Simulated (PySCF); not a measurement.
These are B3LYP-D3(BJ)/def2-TZVP // B3LYP-D3(BJ)/def2-SVP (PySCF) values and carry that method's errors. Isolated molecules, 0 K electronic values unless said otherwise. One relaxed conformer stands for a flexible species; it need not be the lowest. B3LYP has the VWN-RPA correlation part, as in Gaussian. Excitations are Tamm–Dancoff values on a coarser integration grid. The basis has no diffuse functions, so Rydberg states are missing or too high.

Reference species (SMILES): `c1ccc(B)nc1` (neutral, multiplicity 1).

The S1 oscillator strength is 0.001. The S1 excitation (TDA) is 3.42 eV and the T1 excitation (TDA) is 2.99 eV. The S1–T1 gap (TDA) comes out as 0.43 eV.

Changed species: `n1ccc(cc1)B`.

**Question.** What does the change do to the S1 oscillator strength, S1 excitation (TDA), T1 excitation (TDA) and S1–T1 gap (TDA)?

**Answer.** the S1 oscillator strength is nearly the same; the S1 excitation (TDA) increases by 0.17 eV, to 3.59 eV; the T1 excitation (TDA) rises by 0.11 eV, to 3.10 eV; the S1–T1 gap (TDA) rises by 0.06 eV, to 0.49 eV.
